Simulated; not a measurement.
Results of a calculation; reference values are marked as such.
All-electron atom: Rb V in [Ar] 3d10 4s1 4p3 4d1 (not the ground configuration). Level of theory: scalar-relativistic Kohn-Sham, SOGGA, spin-unpolarised, spherical densities, point nucleus (a radial shooting solver on a logarithmic mesh with Libxc functionals).

Normalised radial functions P(r) = r R(r), r in bohr:

```
   r/bohr * 3s, o 4s (the largest magnitude, 1.58, reaches the edge; | marks zero, & curves that meet)
 0.003672                             |o *
 0.004897                             | o *
 0.006479                             | o  *
 0.008573                             |  o  *
  0.01143                             |  o   *
  0.01513                             |  o    *
  0.02018                             |  o     *
   0.0267                             |  o    *
  0.03561                             | o   *
  0.04712                             |o*
  0.06284                         * o |
  0.08315                   *     o   |
   0.1109               *       o     |
   0.1467                *       o    |
   0.1957                        *   o|
    0.259                             |   o    *
   0.3426                             |        o            *
    0.457                             |       o                  *
   0.6046                             |o                    *
   0.8064                   o         |           *
    1.067             o               |    *
    1.423             o               |*
    1.883                   o         *
    2.511                         o   *
    3.323                            o*
    4.432                             &
    5.864                             &
    7.822                             &
    10.35                             &
```

3s: eigenvalue -354.40 eV, 2 radial nodes at r = 0.0518, 0.217 bohr, <r> = 0.510 bohr, 90 % of the charge inside 0.757 bohr. 4s: eigenvalue -81.048 eV, 3 radial nodes at r = 0.0515, 0.209, 0.614 bohr, <r> = 1.35 bohr, 90 % of the charge inside 1.95 bohr.

Time and hardware: the calculation behind this took 0.12 s of wall time on one thread (processor not recorded).
